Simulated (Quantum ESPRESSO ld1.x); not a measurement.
The numbers below are computed, except where a source is named.
Task: The mean radii <r> (bohr) of the occupied orbitals of an atom or ion are listed with their occupations. Level of theory: scalar-relativistic Kohn-Sham, LDA (Slater exchange, Perdew-Zunger correlation), spin-polarised, spherical densities, point nucleus (ld1.x of Quantum ESPRESSO 7.5).

orbital  occ.      <r>
1s down     1  0.01364
1s up       1  0.01364
2s up       1  0.05730
2s down     1  0.05730
2p up       3  0.05341
2p down     3  0.05341
3s up       1   0.1479
3s down     1   0.1479
3p up       3   0.1522
3p down     3   0.1522
3d up       5   0.1384
3d down     5   0.1384
4s up       1   0.3203
4s down     1   0.3203
4p up       3   0.3452
4p down     3   0.3452
4d up       5   0.3582
4d down     5   0.3582
4f up       7   0.3545
4f down     7   0.3545
5s up       1   0.6656
5s down     1   0.6653
5p up       3   0.7490
5p down     3   0.7486
5d up       5   0.8753
5d down     5   0.8748
6s up       1    1.415
6s down     1    1.417
6p up       3    1.675
6p down     3    1.679
5f up       1    1.258

Name the element and its charge. Open shells, if any, are filled with parallel spins first.

Result: Z = 92, uranium, charge +5: U5+ in [Rn] 5f1. The 1s radius gives Z: for a bare nucleus <r> = (2 gamma + 1)/(2Z) with gamma = sqrt(1 - (Z/c)^2), 0.01349 bohr for Z = 92, and screening makes it slightly larger (0.01364 here). The occupations add up to 87, and the charge is Z minus that.

Timing: the calculation behind this needed 0.94 s on one thread (processor not recorded).
